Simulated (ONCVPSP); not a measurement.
# Building the ONCV potential for neon (Ne) (PBE, scalar-relativistic).

The input file (ONCVPSP 4.0.1):

```
# ATOM AND REFERENCE CONFIGURATION
# atsym  z   nc   nv     iexc    psfile
  Ne 10.00    1    2        4      upf
#
#   n    l    f
    1    0    2.00
    2    0    2.00
    2    1    5.50
#
# PSEUDOPOTENTIAL AND OPTIMIZATION
# lmax
    2
#
#   l,   rc,      ep,       ncon, nbas, qcut
    0    0.55    0.00    4    7   14.10
    1    0.80    0.00    3    6    8.30
    2    0.70    0.13    5    8   15.00
#
# LOCAL POTENTIAL
# lloc, lpopt,  rc(5),   dvloc0
    4    4    0.40    3.00
#
# VANDERBILT-KLEINMAN-BYLANDER PROJECTORs
# l, nproj, debl
    0    2    3.90
    1    3    0.70
    2    1    4.00
#
# MODEL CORE CHARGE
# icmod, fcfact, rcfact
    3    1.50    1.65
#
# LOG DERIVATIVE ANALYSIS
# epsh1, epsh2, depsh
   -3.00    5.00    0.02
#
# OUTPUT GRID
# rlmax, drl
    6.00    0.01
#
# TEST CONFIGURATIONS
# ncnf
    4
# nvcnf
#   n    l    f
    2
    2    0    2.00
    2    1    6.00
#
    2
    2    0    2.00
    2    1    5.00
#
    2
    2    0    2.00
    2    1    4.00
#
    2
    2    0    2.00
    2    1    2.00
#
```

Command:

```bash
oncvpsp.x < Ne.dat > Ne.out
```

Resulting log (shortened: citation, most of the input echo, consistency checks and plot data are left out):

```
ONCVPSP  (Optimized Norm-Conservinng Vanderbilt PSeudopotential)
scalar-relativistic version 4.0.1

#   n    l    f        energy (Ha)
    1    0    2.00    -3.0920326E+01
    2    0    2.00    -1.6749040E+00
    2    1    5.50    -8.2001250E-01

Reference configufation results
  iterations    22
  all-electron total energy (Ha)   -1.28687562D+02

Begin loop to  construct optimized pseudo wave functions
and semi-local pseudopoentials for all angular momenta

   Wellstate for l =  0  n =  4
     eigenvalue =   2.2251
     asymptotic potential =   2.7251
     half-point radius =  2.6674

Calculating optimized projector #   1

 for l=   0

    Fraction of norm inside rc  0.194460
    Optimizing pswf for qcut=  14.13 a_B^-1,  ecut=  99.84 Ha
    Residual kinetic energy error=  9.60D-05 Ha

    Energy error per electron        Cutoff
         Ha          eV             Ha
         0.01000     0.27211       54.07
         0.00100     0.02721       74.29
         0.00010     0.00272       97.67
         0.00001     0.00027      398.38

Calculating optimized projector #   2

 for l=   0

    Fraction of norm inside rc  0.025484
    Optimizing pswf for qcut=  14.13 a_B^-1,  ecut=  99.84 Ha
    Residual kinetic energy error=  6.23D-04 Ha

    Energy error per electron        Cutoff
         Ha          eV             Ha
         0.01000     0.27211       35.94
         0.00100     0.02721       62.90
         0.00010     0.00272      426.49
         0.00001     0.00027      559.41

WARNING wellstate: negative energy specified for n= 3 l=  1
WARNING scattering state with energy  0.25000000
WARNING will be used for the first projector

   Wellstate for l =  1  n =  3
     eigenvalue =   0.2500
     asymptotic potential =   0.7500
     half-point radius =  4.3049

   Wellstate for l =  1  n =  4
     eigenvalue =   0.9500
     asymptotic potential =   1.4500
     half-point radius =  4.6804

Calculating optimized projector #   1

 for l=   1

    Fraction of norm inside rc  0.488051
    Optimizing pswf for qcut=   8.29 a_B^-1,  ecut=  34.34 Ha
    Residual kinetic energy error=  6.34D-02 Ha

    Energy error per electron        Cutoff
         Ha          eV             Ha
         0.01000     0.27211      121.63
         0.00100     0.02721      188.11

Calculating optimized projector #   2

 for l=   1

    Fraction of norm inside rc  0.054898
    Optimizing pswf for qcut=   8.29 a_B^-1,  ecut=  34.34 Ha
    Residual kinetic energy error=  1.00D-02 Ha

    Energy error per electron        Cutoff
         Ha          eV             Ha
         0.01000     0.27211       34.36
         0.00100     0.02721       84.65
         0.00010     0.00272      258.36

Calculating optimized projector #   3

 for l=   1

    Fraction of norm inside rc  0.043176
    Optimizing pswf for qcut=   8.29 a_B^-1,  ecut=  34.34 Ha
    Residual kinetic energy error=  1.07D-02 Ha

    Energy error per electron        Cutoff
         Ha          eV             Ha
         0.01000     0.27211       34.84
         0.00100     0.02721       82.72
         0.00010     0.00272      262.88
         0.00001     0.00027      556.33

   Wellstate for l =  2  n =  3
     eigenvalue =   0.1300
     asymptotic potential =   0.6300
     half-point radius = 10.4976

Calculating optimized projector #   1

 for l=   2

    Fraction of norm inside rc  0.000079
    Optimizing pswf for qcut=  15.01 a_B^-1,  ecut= 112.67 Ha
    Residual kinetic energy error=  2.50D-08 Ha

    Energy error per electron        Cutoff
         Ha          eV             Ha
         0.01000     0.27211        0.87
         0.00100     0.02721        3.15
         0.00010     0.00272       12.19
         0.00001     0.00027       32.10

Construct Vanderbilt / Kleinmman-Bylander projectors

B matrix Hermiticity error, ll=   0
   1   2   -2.3425E-04

  Orthonormal projector coefficients  8.9934E+01  1.4430E+01

B matrix Hermiticity error, ll=   1
   1   2    5.8255E-05
   1   3   -9.2268E-05
   2   3    1.3846E-05

  Orthonormal projector coefficients -1.7825E+02 -2.1125E+01 -7.1812E+00

Model core correction analysis
  based on d2Exc/dn_idn_j

d2excae - all-electron derivatives

   -5.880174D-02   -5.134361D-02
   -5.134500D-02   -5.105802D-02

d2excps - pseudofunction derivatives with no core correction

   -5.672530D-02   -5.356695D-02
   -5.356750D-02   -5.272893D-02

rms 2nd derivative error    2.060720E-03

rmatch, rhocmatch    0.2924   26.3556

Teter function model core charge with specified parameters

d2excps - pseudofunction derivatives with core correction

   -5.589338D-02   -5.244278D-02
   -5.244340D-02   -5.136138D-02

rms 2nd derivative error    1.655691E-03

Pseudoatom total energy  -34.425680

Diagnostic tests using Vanderbilt-Kleinman-Bylander pseudopotentials
  1 or more projectors used as specified by nproj input data

   l    rcore       rmatch      e in        delta e   norm test  slope test

   0   0.5513508   0.5680910  -1.6749040  -0.0000263   1.0000865   1.0000327
   0   0.5513508   0.5680910   2.2250960   0.0001991   1.0004330   1.0004330

   1   0.8037126   0.8281151  -0.8200125  -0.0004255   1.0000397   0.9992218
   1   0.8037126   0.8281151   0.2500000  -0.0008403   1.0001680   1.0001680
   1   0.8037126   0.8281151   0.9500000  -0.0007854   1.0001508   1.0001508

   2   0.7004018   0.7216675   0.1300000   0.0001802   1.0000039   1.0000039

 Testing for bound ghosts
   n   l    E NL Schr. Eq   E Basis Diag.   E Cutoff

   1   0       -1.674930       -1.396683    611.64

       1                      -17.141043    342.62  WARNING - GHOST(-)
   2   1       -0.820438       -0.771208    342.62

   3   2       -0.014163        2.321300    518.34

 Testing for highly-localized positive-energy ghosts
       l    <radius>/rc     E Basis Diag.   E Cutoff

Test configuration 0

   n   l     f        eae           eps        diff
   1   0  2.0000  -30.92032589
   2   0  2.0000   -1.67490400   -1.67493027   -2.63D-05
   2   1  5.5000   -0.82001250   -0.82043802   -4.26D-04

    Total energies and differences
      AE_ref= -1.28687562D+02  AE_tst= -1.28687562D+02  dif=  0.00D+00
      PS_ref= -3.44256804D+01  PS_tst= -3.44256804D+01  dif= -1.42D-14
      PSP excitation error=  1.42D-14

Test configuration 1

   n   l     f        eae           eps        diff
   1   0  2.0000  -30.53150383
   2   0  2.0000   -1.33786275   -1.33739995    4.63D-04
   2   1  6.0000   -0.49001745   -0.49052703   -5.10D-04

    Total energies and differences
      AE_ref= -1.28687562D+02  AE_tst= -1.29013445D+02  dif= -3.26D-01
      PS_ref= -3.44256804D+01  PS_tst= -3.47518419D+01  dif= -3.26D-01
      PSP excitation error=  2.79D-04

Test configuration 2

   n   l     f        eae           eps        diff
   1   0  2.0000  -31.36218146
   2   0  2.0000   -2.04510668   -2.04555962   -4.53D-04
   2   1  5.0000   -1.18609781   -1.18597366    1.24D-04

    Total energies and differences
      AE_ref= -1.28687562D+02  AE_tst= -1.28187498D+02  dif=  5.00D-01
      PS_ref= -3.44256804D+01  PS_tst= -3.39254780D+01  dif=  5.00D-01
      PSP excitation error= -1.38D-04

Test configuration 3

   n   l     f        eae           eps        diff
   1   0  2.0000  -32.39325442
   2   0  2.0000   -2.87122970   -2.87171279   -4.83D-04
   2   1  4.0000   -2.01471202   -2.01092739    3.78D-03

    Total energies and differences
      AE_ref= -1.28687562D+02  AE_tst= -1.26597431D+02  dif=  2.09D+00
      PS_ref= -3.44256804D+01  PS_tst= -3.23369096D+01  dif=  2.09D+00
      PSP excitation error=  1.36D-03

Test configuration 4

   n   l     f        eae           eps        diff
   1   0  2.0000  -35.00233939
   2   0  2.0000   -4.81366525   -4.80429664    9.37D-03
   2   1  2.0000   -4.01231018   -3.97944934    3.29D-02

    Total energies and differences
      AE_ref= -1.28687562D+02  AE_tst= -1.20641884D+02  dif=  8.05D+00
      PS_ref= -3.44256804D+01  PS_tst= -2.64111387D+01  dif=  8.01D+00
      PSP excitation error=  3.11D-02
```

Note: ghosts flagged at negative energy: p at -466.4 eV; no localised positive-energy state flagged. A true bound ghost makes a file unfit for plane-wave use.

The run took about 3.3 s on one core of a shared server CPU.
